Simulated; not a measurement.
The numbers below are computed, except where a source is named.
How relativity changes the ionisation of the astatine ion At+ ([Hg] 6p4) to At2+ ([Hg] 6p3). Spin-unpolarised spherical Kohn-Sham, BLYP, point nucleus unless stated (finite: rms radius 5.5391 fm), a radial shooting solver on a logarithmic mesh with Libxc functionals. A level marked "c x" has the speed of light scaled by that factor and shares open shells by 2j + 1; other Dirac levels either fill j = l - 1/2 first or share by 2j + 1.

level                               E(At+) (hartree)  E(At2+) (hartree)  IE (eV)   HOMO  <r> HOMO (bohr)
non-rel.                                 -21271.1674        -21270.4905   18.421     6p            2.543
scalar-rel.                              -22868.6687        -22867.9863   18.570     6p            2.485
scalar-rel., finite nucleus              -22860.6735        -22859.9909   18.573     6p            2.485
Dirac, 2j+1 shares                       -22928.3981        -22927.7070   18.807  6p3/2            2.579
Dirac, low j first                       -22928.4798        -22927.8443   17.294  6p3/2            2.594
Dirac, 2j+1 shares, finite nucleus       -22920.2851        -22919.5939   18.809  6p3/2            2.579
Dirac, c x 0.85                          -23826.4941        -23825.7909   19.135  6p3/2            2.604
Dirac, c x 1.25                          -22245.3816        -22244.6975   18.616  6p3/2            2.562
Dirac, c x 1.5                           -21920.3131        -21919.6317   18.542  6p3/2            2.555

NIST Atomic Spectra Database: 17.88 eV (semi-empirical). The relativistic part of the total energy of At+ is -1649 hartree (Dirac, 2j+1 shares, finite nucleus), 7.8 % of the non-relativistic value. Spin polarisation and multiplet splitting of open shells are left out at every level.

Beside tabulated values, note that relativity, absent from the non-relativistic runs, is large for the heavy elements, and spin-unpolarised runs miss the spin-polarisation part of the exchange energy of open shells, and scalar-relativistic runs lack spin-orbit coupling.

Timing: 18 timed runs behind this took 0.13 to 0.23 s of wall time each (median 0.19 s), on one thread (processor not recorded).
